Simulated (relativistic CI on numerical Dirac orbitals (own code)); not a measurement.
Computed by Dirac-Coulomb-Breit CI, KLI orbitals optimised for each configuration, a model potential for QED, unscaled Slater integrals (own radial code, finite nucleus).

The strongest absorption lines from the ground level of an ion, among the configurations computed and to levels below about 913 eV (vacuum wavelength in Å, gf): 22.585 (1.4), 27.463 (2.1), 27.531 (5.1), 27.599 (6), 31.593 (2.6), 31.684 (0.65), 32.913 (0.88), 55.858 (2.6).

Problem. Which ion is it?
A. Lv LII
B. Cn L
C. Cn XLVI
D. Cn XLVIII

Solution. D. Cn XLVIII has 65 electrons and the ground level 4f14 5s2 5p3 2P°_3/2; the strongest line goes to 4f14 5s2 5p2 5d 2D_5/2. The pattern of lines fixes the number of electrons, and along that sequence the line energies rise steadily with the charge (about as its square where n changes within one kind of shell, about linearly where n is kept but much faster in heavy ions where fine structure, which grows about as Z⁴, sets the gap, and irregularly where shells cross), which fixes Z. Configurations outside the model, such as inner-shell arrays, can give stronger lines. At this charge energies of transitions that change n are usually good to better than 1 %, and those within a shell (Δn = 0) to a few per cent.

LS names give the leading component of a level, which can be under half, so a name can repeat, a term be missing and a line seem to break the LS rules.

Cost: the calculation behind this took 0.93 s on one thread (processor not recorded).
